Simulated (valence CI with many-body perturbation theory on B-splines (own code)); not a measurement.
**Forbidden lines of Rg XXIX**

Computed by relativistic CI+MBPT: five valence electrons over a frozen Dirac-Fock core [Xe] 4f14 5d10, radial functions for each j: 7 s, 7 p, 7 d, 7 f, 4 g, 2 h, with the one-electron correlation potential Σ1, the two-electron term Σ2, the three-electron term Σ3, Breit, model QED; selected CI, second order for the rest, scaled by the run's own slope (own B-spline code, finite nucleus).

No measured spectrum was set against this ion. As an estimate, large intervals hold to a few tenths of a per cent, small ones and those within an open d or f shell to about a per cent. Among the levels kept, up to 1000 cm⁻¹ of a level comes from second order outside the variational space, and about a tenth of that is noise between levels of different J, which matters for small intervals. The start configuration was taken from a lighter ion of the sequence.

Lines 51 to 100 of 120 in falling wavelength, among levels below 24.633 eV, chosen from the decays that carry over 1 % of a level's rate. Wavelengths and rates use the calculated energies. S is in atomic units (e²a₀⁴ for E2 and M2, e²a₀⁶ for E3), for M1 in squared Bohr magnetons. Weak lines are less certain than strong ones. Lines between different terms over intervals too small for the method are left out, as are lines whose strength nearly cancels. Where a level lies close to another of its J and parity, the split of strength between their lines is uncertain.

Levels are named by their leading jj configuration (3d3/2^4 stands for four electrons in 3d with j = 3/2), which in mixed levels can hold well under half, so a name can repeat and another be missing. Letters in brackets count levels of one name in rising energy.

| λ vac (nm) | Upper | Lower | Type | A (s⁻¹) | S (a.u.) |
| --- | --- | --- | --- | --- | --- |
| 223.1 | (5f5/2^2 5f7/2^2 6s) J=11/2 [b] | (5f5/2^3 5f7/2 6s) J=11/2 [b] | M1 | 4.08e+02 | 2.01e+00 |
| 222.8 | (5f5/2^3 5f7/2 6s) J=13/2 [c] | (5f5/2^3 5f7/2 6s) J=11/2 [b] | M1 | 1.37e+02 | 7.86e-01 |
| 219.2 | (5f5/2^3 5f7/2 6s) J=9/2 [d] | (5f5/2^3 5f7/2 6s) J=9/2 [a] | M1 | 4.51e+01 | 1.76e-01 |
| 215.9 | (5f5/2^3 5f7/2 6s) J=5/2 [a] | (5f5/2^4 6s) J=3/2 | M1 | 3.02e+02 | 6.76e-01 |
| 215.4 | (5f5/2^4 5f7/2) J=7/2 [a] | (5f5/2^5) J=5/2 | M1 | 4.24e+03 | 1.26e+01 |
| 213.4 | (5f5/2^2 5f7/2 6s^2) J=3/2 [a] | (5f5/2^4 5f7/2) J=1/2 | M1 | 3.05e+02 | 4.40e-01 |
| 212.2 | (5f5/2^4 5f7/2) J=11/2 [a] | (5f5/2^3 6s^2) J=9/2 | M1 | 6.82e+02 | 2.90e+00 |
| 211.9 | (5f5/2^3 5f7/2 6s) J=7/2 [b] | (5f5/2^4 6s) J=5/2 | M1 | 3.61e+03 | 1.02e+01 |
| 211.1 | (5f5/2^2 5f7/2^2 6s) J=13/2 [a] | (5f5/2^3 5f7/2 6s) J=13/2 [a] | M1 | 6.49e+02 | 3.17e+00 |
| 210.9 | (5f5/2^3 5f7/2^2) J=15/2 [a] | (5f5/2^4 5f7/2) J=15/2 | M1 | 2.73e+03 | 1.52e+01 |
| 210.1 | (5f5/2^2 5f7/2^2 6s) J=15/2 [a] | (5f5/2^3 5f7/2 6s) J=15/2 [a] | M1 | 1.42e+03 | 7.81e+00 |
| 208.5 | (5f5/2^3 5f7/2 6s) J=9/2 [d] | (5f5/2^3 5f7/2 6s) J=11/2 [a] | M1 | 2.04e+01 | 6.86e-02 |
| 204.9 | (5f5/2^2 5f7/2^2 6s) J=11/2 [b] | (5f5/2^3 5f7/2 6s) J=9/2 [b] | M1 | 5.45e+02 | 2.08e+00 |
| 202.9 | (5f5/2^4 5f7/2) J=3/2 [b] | (5f5/2^3 6s^2) J=3/2 | M1 | 8.77e+02 | 1.09e+00 |
| 202.6 | (5f5/2^2 5f7/2 6s^2) J=5/2 [a] | (5f5/2^4 5f7/2) J=3/2 [a] | M1 | 5.12e+02 | 9.48e-01 |
| 202.5 | (5f5/2^3 5f7/2 6s) J=5/2 [b] | (5f5/2^4 6s) J=5/2 | M1 | 5.78e+02 | 1.07e+00 |
| 201.2 | (5f5/2^2 5f7/2 6s^2) J=9/2 [a] | (5f5/2^4 5f7/2) J=7/2 [a] | M1 | 5.80e+02 | 1.75e+00 |
| 200.4 | (5f5/2^3 5f7/2 6s) J=7/2 [e] | (5f5/2^3 5f7/2 6s) J=5/2 [a] | M1 | 3.74e+02 | 8.92e-01 |
| 194.0 | (5f5/2^4 5f7/2) J=5/2 [a] | (5f5/2^5) J=5/2 | M1 | 3.64e+03 | 5.91e+00 |
| 192.0 | (5f5/2^3 5f7/2 6s) J=9/2 [e] | (5f5/2^3 5f7/2 6s) J=7/2 [a] | M1 | 1.30e+02 | 3.42e-01 |
| 184.9 | (5f5/2^3 5f7/2 6s) J=5/2 [b] | (5f5/2^4 6s) J=3/2 | M1 | 1.45e+03 | 2.03e+00 |
| 184.9 | (5f5/2^2 5f7/2^2 6s) J=15/2 [a] | (5f5/2^3 5f7/2 6s) J=13/2 [a] | M1 | 1.82e+03 | 6.81e+00 |
| 184.4 | (5f5/2^3 5f7/2 6s) J=13/2 [c] | (5f5/2^3 5f7/2 6s) J=13/2 [a] | M1 | 1.18e+02 | 3.85e-01 |
| 182.8 | (5f5/2^3 5f7/2^2) J=3/2 [a] | (5f5/2^4 5f7/2) J=1/2 | M1 | 3.44e+03 | 3.12e+00 |
| 181.4 | (5f5/2^4 5f7/2) J=3/2 [a] | (5f5/2^5) J=5/2 | M1 | 2.07e+03 | 1.83e+00 |
| 179.7 | (5f5/2^3 5f7/2^2) J=5/2 [a] | (5f5/2^4 5f7/2) J=3/2 [a] | M1 | 2.26e+03 | 2.92e+00 |
| 179.2 | (5f5/2^3 5f7/2 6s) J=7/2 [e] | (5f5/2^3 5f7/2 6s) J=7/2 [a] | M1 | 1.28e+02 | 2.18e-01 |
| 178.2 | (5f5/2^2 5f7/2 6s^2) J=5/2 [a] | (5f5/2^3 6s^2) J=3/2 | M1 | 1.86e+03 | 2.34e+00 |
| 178.1 | (5f5/2^3 5f7/2 6s) J=9/2 [a] | (5f5/2^4 6s) J=7/2 | M1 | 3.82e+03 | 8.01e+00 |
| 174.1 | (5f5/2^2 5f7/2 6s^2) J=11/2 [a] | (5f5/2^3 6s^2) J=9/2 | M1 | 4.39e+03 | 1.03e+01 |
| 172.2 | (5f5/2^3 5f7/2 6s) J=7/2 [c] | (5f5/2^4 6s) J=5/2 | M1 | 3.21e+02 | 4.86e-01 |
| 170.3 | (5f5/2^3 5f7/2 6s) J=3/2 [b] | (5f5/2^4 6s) J=5/2 | M1 | 2.16e+03 | 1.58e+00 |
| 168.8 | (5f5/2^3 5f7/2^2) J=5/2 [a] | (5f5/2^4 5f7/2) J=5/2 [a] | M1 | 4.59e+03 | 4.91e+00 |
| 168.4 | (5f5/2^2 5f7/2 6s^2) J=3/2 [a] | (5f5/2^3 6s^2) J=3/2 | M1 | 1.58e+03 | 1.12e+00 |
| 165.4 | (5f5/2^3 5f7/2^2) J=3/2 [a] | (5f5/2^4 5f7/2) J=3/2 [a] | M1 | 2.38e+03 | 1.60e+00 |
| 163.5 | (5f5/2^3 5f7/2 6s) J=9/2 [e] | (5f5/2^3 5f7/2 6s) J=9/2 [a] | M1 | 9.46e+01 | 1.53e-01 |
| 162.6 | (5f5/2^4 5f7/2) J=9/2 [b] | (5f5/2^3 6s^2) J=9/2 | M1 | 3.66e+02 | 5.83e-01 |
| 161.0 | (5f5/2^3 5f7/2 6s) J=9/2 [b] | (5f5/2^4 6s) J=9/2 | M1 | 3.03e+03 | 4.68e+00 |
| 158.4 | (5f5/2^3 5f7/2^2) J=9/2 [a] | (5f5/2^4 5f7/2) J=7/2 [a] | M1 | 7.39e+03 | 1.09e+01 |
| 157.7 | (5f5/2^3 5f7/2 6s) J=3/2 [b] | (5f5/2^4 6s) J=3/2 | M1 | 2.72e+02 | 1.58e-01 |
| 157.4 | (5f5/2^3 5f7/2 6s) J=5/2 [d] | (5f5/2^4 6s) J=5/2 | M1 | 1.81e+03 | 1.57e+00 |
| 157.1 | (5f5/2^2 5f7/2^2 6s) J=13/2 [a] | (5f5/2^3 5f7/2 6s) J=11/2 [a] | M1 | 6.36e+03 | 1.28e+01 |
| 155.3 | (5f5/2^3 5f7/2^2) J=5/2 [a] | (5f5/2^4 5f7/2) J=7/2 [a] | M1 | 3.13e+03 | 2.61e+00 |
| 153.6 | (5f5/2^2 5f7/2^2 6s) J=11/2 [a] | (5f5/2^3 5f7/2 6s) J=9/2 [a] | M1 | 2.91e+03 | 4.69e+00 |
| 153.4 | (5f5/2^3 5f7/2 6s) J=7/2 [a] | (5f5/2^4 6s) J=7/2 | M1 | 3.28e+03 | 3.52e+00 |
| 151.3 | (5f5/2^3 5f7/2 6s) J=11/2 [b] | (5f5/2^4 6s) J=9/2 | M1 | 1.05e+03 | 1.61e+00 |
| 146.8 | (5f5/2^2 5f7/2^2 6s) J=11/2 [b] | (5f5/2^3 5f7/2 6s) J=9/2 [a] | M1 | 4.79e+03 | 6.75e+00 |
| 146.6 | (5f5/2^3 5f7/2 6s) J=5/2 [d] | (5f5/2^4 6s) J=3/2 | M1 | 3.15e+03 | 2.21e+00 |
| 142.0 | (5f5/2^2 5f7/2^2 6s) J=11/2 [b] | (5f5/2^3 5f7/2 6s) J=11/2 [a] | M1 | 2.33e+02 | 2.96e-01 |
| 141.8 | (5f5/2^3 5f7/2 6s) J=13/2 [c] | (5f5/2^3 5f7/2 6s) J=11/2 [a] | M1 | 4.91e+02 | 7.27e-01 |

The run behind this took 22 min of wall time on one thread of Intel Xeon at 2.3 GHz. The host was shared with other jobs, which can slow a run.
